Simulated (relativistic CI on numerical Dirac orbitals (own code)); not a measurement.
Method of calculation: Dirac-Coulomb-Breit CI, orbitals from a KLI potential per configuration, model QED (radiative potential, 1s self-energy scaled to tabulated hydrogen-like ionisation energies), unscaled Slater integrals (own radial code, finite nucleus).

Configurations in the expansion (outside the closed core [Kr]): 4d10 4f14 5s2, 4d10 4f14 5s 5p, 4d10 4f14 5s 5d, 4d10 4f14 5s 5f, 4d10 4f14 5p 5d, 4d10 4f13 5s2 5p, 4d10 4f14 5s 5g, 4d10 4f13 5s2 5d, 4d10 4f14 5s 6s, 4d10 4f14 5p 5g, 4d10 4f14 5d 5f, 4d10 4f14 5s 6p, 4d10 4f13 5s2 5f, 4d10 4f14 5s 6d, 4d10 4f13 5s2 6s, 4d9 4f14 5s2 5p, 4d10 4f14 5s 6f, 4d10 4f14 5p2, 4d10 4f13 5p3, 4d10 4f13 5p2 5d, 4d10 4f14 5d2, 4d10 4f13 5p 5d2, 4d10 4f13 5d3, 4d10 4f14 5f2, 4d10 4f13 5p 5f2, 4d10 4f13 5d 5f2, 4d10 4f14 5p 5f, 4d10 4f13 5p2 5f, 4d10 4f13 5p 5d 5f, 4d10 4f14 5g2, 4d10 4f13 5p 5g2, 4d10 4f13 5d 5g2, 4d10 4f14 5d 5g, 4d10 4f13 5p 5d 5g, 4d10 4f13 5d2 5g. Double excitations out of closed p, d and f shells are left out; levels of such configurations are missing from the list, as are those of other unlisted configurations, and high levels can miss mixing partners. These lack a partner that the ground configuration has and come out too high: 4d10 4f13 5s2 6s, 4d9 4f14 5s2 5p, 4d10 4f13 5s2 5f.

At this charge energies of transitions that change n are usually good to better than 1 %, and those within a shell (Δn = 0) to a few per cent.

Outline of the computed level scheme of Cf XXXVII. Lowest level of each configuration: 4d10 4f14 5s2 1S_0 at 0.000 eV; 4d10 4f14 5s 5p 3P°_0 at 71.926 eV; 4d10 4f14 5p2 3P_0 at 162.667 eV; 4d10 4f13 5s2 5p 3D_3 at 292.472 eV; 4d10 4f14 5s 5d 3D_1 at 313.112 eV; 4d10 4f14 5p 5d 3F°_2 at 389.907 eV; 4d10 4f14 5s 5f 3F°_3 at 486.690 eV; 4d10 4f13 5s2 5d 3P°_2 at 532.114 eV.

Some strong electric-dipole decays among the lowest 45 levels: 4d10 4f14 5p 5d 3D°_1 → 4d10 4f14 5p2 3P_0 (1.9e+12 s⁻¹); 4d10 4f14 5s 5d 3D_2 → 4d10 4f14 5s 5p 3P°_1 (1.6e+12 s⁻¹); 4d10 4f13 5s2 5d 3H°_5 → 4d10 4f13 5s2 5p 3G_4 (1.6e+12 s⁻¹); 4d10 4f14 5p2 1S_0 → 4d10 4f14 5s 5p 1P°_1 (1.5e+12 s⁻¹); 4d10 4f13 5s2 5d 3P°_2 → 4d10 4f13 5s2 5p 3D_3 (1.4e+12 s⁻¹); 4d10 4f14 5p 5d 3F°_3 → 4d10 4f14 5s 5d 3D_2 (1.3e+12 s⁻¹); 4d10 4f13 5s2 5d 3F°_3 → 4d10 4f13 5s2 5p 3D_3 (1.2e+12 s⁻¹); 4d10 4f14 5s 5p 1P°_1 → 4d10 4f14 5s2 1S_0 (1.1e+12 s⁻¹).

LS names give the leading component of a level, which can be under half, so a name can repeat, a term be missing and a line seem to break the LS rules.

The calculation behind this took 17 s of wall time on one thread of Arm Neoverse V1. The host was shared with other jobs.
